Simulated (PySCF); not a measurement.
B(GeH3)(H)(OH) (BGeH5O), SMILES O[BH][GeH3]. Atoms are numbered in the order given.

```xyz
8

B      0.6025    -1.2329     0.0000
Ge    -0.0296     0.7492     0.0000
H      0.4807     1.5115    -1.2400
H     -1.5753     0.8529     0.0000
H      0.4807     1.5115     1.2400
H      1.7785    -1.5235     0.0000
O     -0.2557    -2.2690     0.0000
H     -1.1844    -2.0103     0.0000
```
Charge 0, spin multiplicity 1.

Geometry optimised at PBE0-D3(BJ)/def2-SVP. One conformer was computed; it need not be the lowest.

Level of theory: B3LYP/def2-TZVPD run with PySCF.

Mulliken values depend strongly on the basis, most of all with diffuse functions as here. ESP charges are fitted to the potential on shells at 1.4 to 2.0 van der Waals radii. Atomic charges (e):

```
atom  Mulliken  ESP fit    IAO  meta-Löwdin
----  --------  -------  -----  -----------
B1        0.39     0.41   0.09         0.09
Ge2      -0.19    -0.05   0.28         0.18
H3       -0.02    -0.02  -0.08        -0.05
H4       -0.02    -0.05  -0.10        -0.07
H5       -0.02    -0.02  -0.08        -0.05
H6       -0.04    -0.10   0.00         0.00
O7       -0.41    -0.57  -0.49        -0.45
H8        0.30     0.40   0.38         0.35
```
